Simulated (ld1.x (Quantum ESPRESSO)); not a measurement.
**Pt (Z = 78): TM pseudisation with PBE, scalar-relativistic reference atom.**

Pt, norm-conserving Troullier–Martins (Kleinman–Bylander form), made with ld1.x (Quantum ESPRESSO) 7.5 (PBE, scalar-relativistic). Core [Xe] 4f14, reference 5d9 6s1 6p0. Waves: 6s (bound): rc 2.25 bohr; 5d (bound): rc 1.80 bohr; 5f channel at 0.45 Ry: rc 3.15 bohr; 6p (bound, empty): rc 3.20 bohr. Local part: the p channel. Core correction: none.

Results:

```json
{"Cutoffs needed": "40 Ry and 50 Ry (the cutoffs (Ry, on a coarse ladder) from which the occupation-weighted sum of valence levels, in a spherical-Bessel basis at the reference potential, stays within 10 and 1 mRy of its value at 400 Ry)", "Ghost test": "no extra level below or beside the all-electron valence levels (s, d, f, p tested) (spherical-Bessel basis up to 400 Ry, 20 bohr box)", "Largest excitation error": "-1167 meV (all-electron minus pseudo) for 5d6 6s0 6p0, out of 7 test configurations"}
```

Generation and tests took about 2.1 s on one core of a shared server CPU.
